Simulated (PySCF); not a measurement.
CH6GeO2Si

CH6GeO2Si is a silylene (divalent Si1, bonded to 2 O), neutral, singlet. The structure, one conformer, was relaxed in the gas phase by PBE0-D3(BJ)/def2-SVP. No frequency run checks that it is a minimum.

SMILES: CO[Si][O][GeH3]

```tsv
atom	x (Å)	y (Å)	z (Å)
Si1	-0.584	2.040	-0.195
O2	0.845	1.196	-0.195
Ge3	1.922	-0.217	-0.121
O4	-1.781	0.895	-0.005
C5	-1.836	-0.493	0.142
H6	1.553	-1.172	-1.272
H7	3.358	0.305	-0.277
H8	1.727	-0.907	1.241
H9	-2.322	-0.752	1.097
H10	-0.840	-0.969	0.127
H11	-2.435	-0.934	-0.672
```

Shieldings: GIAO PBE0/pcSseg-2. Shifts are against computed references at the same level: C TMS (σ 184.1 ppm), H TMS (σ 31.24 ppm), Si TMS (σ 341.3 ppm). Core levels by delta-SCF with SCAN, pcX-2 on the ionised atom and pcseg-1 elsewhere, spin-free X2C (2p3/2 is the spin-free 2p value less a third of a first-order spin-orbit splitting); from the vacuum level, for chosen atoms.

Problem. Give the NMR and core-level values of the distinct atoms.

Solution. 
```tsv
atoms	bonded to	σ (ppm)	δ (ppm)	core level (eV)
Si1	2 O	320.1	21.2	2p3/2 107.33
O2	1 Ge + 1 Si	201.5	-	1s 537.31
Ge3	1 O + 3 H	1438.7	-	-
O4	1 C + 1 Si	176.9	-	1s 537.91
C5	1 O + 3 H	133.3	50.8	1s 292.34
H6 H7 H8	1 Ge	25.85	5.40	-
H9 H10 H11	1 C	27.52	3.72	-
```

Values are those of this one static structure, with the three H of a rotating XH3 group averaged; atoms that internal rotation interchanges would show their mean in an NMR spectrum.

Problem. Which of O2, O4 holds its core electrons tightest, and by how much against the loosest?

Solution. O4 (bonded to 1 C + 1 Si), by 0.60 eV over O2 (bonded to 1 Ge + 1 Si).

Problem. By CAM-B3LYP/def2-SVPD (TDDFT singlets, Tamm-Dancoff triplets, ionisation by delta-SCF), where does absorption start, and what does vertical ionisation take?

Solution. The lowest singlet lies at 5.36 eV (f 0.115), the strongest of the first 6 at 6.55 eV (f 0.180), the lowest triplet at 3.22 eV; vertical ionisation takes 9.25 eV.

Shieldings and excitations lack spin-orbit coupling, which matters at and next to atoms heavier than Zn.

Time and hardware: 3 timed runs behind this (inputs of 11 atoms) took 27 to 56 s of wall time each, on one thread of Arm Neoverse V1. Of these: TDDFT CAM-B3LYP/def2-SVPD, 53 s; PBE0/pcSseg-2 NMR shielding, 56 s. Each time covers all that its run computed. The hosts were shared with other jobs, which can slow a run.
